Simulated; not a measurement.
Species: 4-fluoro-3-methyl-2H-oxete, C₄H₅FO (charge 0, singlet). 
Structure (B3LYP-D3(BJ)/def2-TZVP minimum search):
```
C
C 1 1.3303
F 2 1.3136 1 138.47
O 2 1.3630 3 119.13 1 -180.00
C 1 1.4797 2 139.49 3 0.00
H 5 1.0904 1 110.34 2 0.00
H 5 1.0939 6 107.69 1 122.30
H 5 1.0939 6 107.69 7 115.40
C 4 1.4931 2 84.48 3 180.00
H 9 1.0891 4 109.25 2 -118.60
H 9 1.0891 10 111.98 4 121.16
```

Property: atomisation energy (electronic, to ground-state atoms); the coupled-cluster value holds the core correlation from cc-pwCVTZ, in kJ/mol. Correlated levels leave the core frozen unless marked. UHF or UKS for open shells. No spin-orbit coupling. No relativistic terms. CBS marks a two-point X^-3 extrapolation of the correlation energy; Hartree-Fock from the larger set. [CCSD(T)-MP2]/basis is that difference in the basis named.

Level to compare with: RI-MP2/CBS(cc-pVTZ,cc-pVQZ)+[CCSD(T)-MP2]/cc-pVTZ plus the core term, 4654.9 kJ/mol. It is a level with limits of its own, and the differences hold the functionals' basis error too.

Task: Rank these functionals by how close they come to RI-MP2/CBS(cc-pVTZ,cc-pVQZ)+[CCSD(T)-MP2]/cc-pVTZ, closest first: SVWN5/def2-TZVPD; PBE0/def2-TZVPD; BLYP/def2-TZVPD.

Result: PBE0/def2-TZVPD (global hybrid, 4682.9 kJ/mol, difference 28.0), BLYP/def2-TZVPD (GGA, 4609.7 kJ/mol, difference -45.2), SVWN5/def2-TZVPD (LDA, 5473.2 kJ/mol, difference 818.3)
